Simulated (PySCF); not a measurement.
The same groups moved round the core (butadiene methoxy). All species are isolated molecules in the gas phase. One relaxed conformer stands for each flexible species; it need not be the lowest. Strings in code marks are SMILES.

The S1–T1 gap (TDA) from two functionals at the same geometries (B3LYP-D3(BJ)/def2-TZVP), both in PySCF: PBE-D3(BJ)/def2-TZVP and B3LYP-D3(BJ)/def2-TZVP. B3LYP has the VWN-RPA correlation part, as in Gaussian. Excitations are Tamm–Dancoff values on a coarser integration grid. The basis has no diffuse functions, so Rydberg states are missing or too high.

```json
[
 {"species": "`C(C(OC)=C)=C` (C–C–C–O torsion 0°, C–C–O–C torsion 0°)", "B3LYP-D3(BJ)/def2-TZVP (eV)": "2.37"},
 {"species": "`C=C/C=C/OC` (C–C–C–C torsion -180°, C–C–O–C torsion 0°)", "B3LYP-D3(BJ)/def2-TZVP (eV)": "2.66"},
 {"species": "`O(/C=C\\C=C)C` (C–C–C–C torsion -180°, C–C–O–C torsion 180°)", "B3LYP-D3(BJ)/def2-TZVP (eV)": "2.52"}
]
```

### Question
What does PBE-D3(BJ)/def2-TZVP give for each?

### Answer

- `C(C(OC)=C)=C` (C–C–C–O torsion 0°, C–C–O–C torsion 0°): 1.86
- `C=C/C=C/OC` (C–C–C–C torsion -180°, C–C–O–C torsion 0°): 2.46
- `O(/C=C\C=C)C` (C–C–C–C torsion -180°, C–C–O–C torsion 180°): 2.27
Over these rows, drawn at random from the members with no instability flagged (it was tested for open shells, ions and some series alone), PBE minus B3LYP-D3(BJ): mean -0.32 eV, from -0.51 eV to -0.20 eV.
